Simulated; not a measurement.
# Energy profile

The step: C₂H₈OSi (C[SiH](C)O) + H₂ → C₂H₈Si (C[SiH2]C) + H₂O; bonds formed: Si1–H7, O2–H6; bonds broken: Si1–O2, H6–H7 (atoms numbered as in the saddle structure below).

```xyz
14
angstrom
Si -0.1548 0.2344 -0.0737
O 0.6150 1.8634 0.5529
C -0.9560 -1.0203 1.0667
C 0.5187 -0.3551 -1.7114
H -1.3586 1.0612 -0.4726
H 1.2742 1.0767 0.9515
H 1.3852 -0.0720 0.7456
H 0.0887 2.3914 1.1672
H -1.1324 -0.5738 2.0503
H -1.9279 -1.3265 0.6698
H -0.3234 -1.8975 1.2123
H -0.3002 -0.6299 -2.3818
H 1.0800 0.4533 -2.1883
H 1.1916 -1.2055 -1.5886
```

Electronic energies by CCSD(T) at an estimated basis limit (MP2 extrapolated from triple and quadruple zeta, plus CCSD(T) − MP2 in triple zeta), on PBE0-D4/def2-TZVP structures; C₂H₁₀OSi, closed shell; no counterpoise correction. Computed with an electronic-structure code (basis: def2-TZVPP and def2-QZVPP); correlated methods freeze the cores. Extrapolation: Hartree–Fock as exp(−7.88 √X), correlation as X^−2.97.

Q: Give the profile in eV, counted from the separated reactants. (Judge from chemistry; the value comes from the calculation.)

A: The calculation gives:
```tsv
point	eV
separated: C₂H₈OSi (linked as [CH3][SiH]([CH3])[OH]; Si1, O2, C3, C4, H5, H8, H9, H10, H11, H12, H13, H14; singlet) + H₂ (H6, H7; singlet)	0.000
start structure	-0.034
saddle	2.487
end structure	0.709
separated: C₂H₈Si (linked as [CH3][SiH2][CH3]; Si1, C3, C4, H5, H7, H9, H10, H11, H12, H13, H14; singlet) + H₂O (O2, H6, H8; singlet)	0.798
```

No T1 diagnostic of these runs exceeds 0.011.

For scale, one of the runs: CCSD(T)/def2-TZVPP, 275 basis functions, launched by `dft run in.yaml --threads 8 --pin off --events-out ev --progress --plain --max-ram 19148MiB`. Time: 24 s of wall clock on 8 CPU threads of an Intel Xeon 6975P-C; the host was shared. Peak host memory: 8.4 GiB.
